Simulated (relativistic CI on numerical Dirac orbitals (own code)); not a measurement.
Computed by Dirac-Coulomb-Breit CI, orbitals from a KLI potential per configuration, model QED, unscaled Slater integrals (own radial code, finite nucleus).

Configurations in the expansion (outside the closed core [Ne]): 3s²3p⁶3d⁵, 3s²3p⁵3d⁶, 3s²3p⁴3d⁷, 3s3p⁶3d⁶, 3p⁶3d⁷, 3s3p⁵3d⁷, 3s²3p⁶3d⁴4s, 3s²3p⁶3d⁴4p, 3s²3p⁴3d⁶4s, 3s²3p⁶3d⁴4d, 3s²3p⁴3d⁶4p, 3s²3p⁵3d⁵4s, 3s²3p⁶3d⁴4f, 3s3p⁵3d⁶4s, 3s²3p⁵3d⁵4p, 3s3p⁵3d⁶4p, 3s²3p⁶3d³4s², 3s3p⁶3d⁵4s, 3s²3p⁶3d³4s4p, 3p⁶3d⁶4p. Levels of other configurations are missing.

At this charge energies of transitions that change n are usually good to better than 1 %, and those within a shell (Δn = 0) to a few per cent.

Outline of the computed level scheme of Pa LXIX. Lowest level of each configuration: 3s²3p⁶3d⁵ ²D5/2 at 0.000 eV; 3s²3p⁵3d⁶ ⁴G°11/2 at 592.061 eV.

Some strong electric-dipole decays among the lowest 45 levels: 3s²3p⁵3d⁶ ²D°5/2 → 3s²3p⁶3d⁵ ²D5/2 (4.4e+12 s⁻¹); 3s²3p⁵3d⁶ ²P°3/2 → 3s²3p⁶3d⁵ ²D5/2 (3.8e+12 s⁻¹); 3s²3p⁵3d⁶ ⁴D°7/2 → 3s²3p⁶3d⁵ ²D5/2 (1.3e+12 s⁻¹); 3s²3p⁵3d⁶ ⁴D°7/2 → 3s²3p⁶3d⁵ ²D5/2 (3.4e+11 s⁻¹); 3s²3p⁵3d⁶ ²P°3/2 → 3s²3p⁶3d⁵ ²D5/2 (3.8e+10 s⁻¹); 3s²3p⁵3d⁶ ²P°1/2 → 3s²3p⁶3d⁵ ⁴D3/2 (3.1e+10 s⁻¹); 3s²3p⁵3d⁶ ⁴G°11/2 → 3s²3p⁶3d⁵ ²H11/2 (2.5e+10 s⁻¹); 3s²3p⁵3d⁶ ²D°5/2 → 3s²3p⁶3d⁵ ⁴G7/2 (2.4e+10 s⁻¹).

LS names give the leading component of a level, which can be under half, so a name can repeat, a term be missing and a line seem to break the LS rules.

The calculation behind this needed 11 s of wall time on one thread (processor not recorded).
